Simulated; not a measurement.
Kinetic energies: the exact non-interacting value of the Kohn-Sham orbitals and orbital-free approximations, in hartree. Species: Pm54+ [He] 2s2 2p3; Be+ [He] 2s1; N [He] 2s2 2p3; Zn [Ar] 3d10 4s2. Method: non-relativistic Kohn-Sham, PBE, spin-polarised, spherical densities, point nucleus; computed with a radial shooting solver on a logarithmic mesh with Libxc functionals. Every spin shell is full or empty, so the densities are truly spherical. Functionals are evaluated on that one density, not self-consistently.

functional,Pm54+,Be+,N,Zn
exact,5785.27,14.2488,54.3823,1777.93
Thomas-Fermi,5327.4,12.818,49.393,1665.0
von Weizsacker,3886.2,13.659,44.043,877.43
TF + vW,9213.5,26.477,93.435,2542.4
TF + vW/9,5759.2,14.336,54.286,1762.5
TF + vW/5,6104.6,15.550,58.201,1840.5
LC94,5782.9,14.307,54.443,1776.1
APBEK,5785.6,14.301,54.487,1777.7
revAPBEK,5813.0,14.421,54.835,1782.0
Perdew 92,5760.0,14.339,54.296,1762.7
Thakkar,5772.7,14.341,54.491,1768.2
Pearson,5639.2,13.685,52.649,1755.0
LKT,7864.8,22.337,78.815,2192.9
PG1,7525.8,21.279,75.041,2106.5
DePristo-Kress,5758.4,14.227,53.980,1774.6
Ernzerhof,5830.8,14.732,55.070,1769.3

Run times: 4 timed runs behind this took 0.09 to 0.23 s of wall time each, on one thread (processor not recorded).
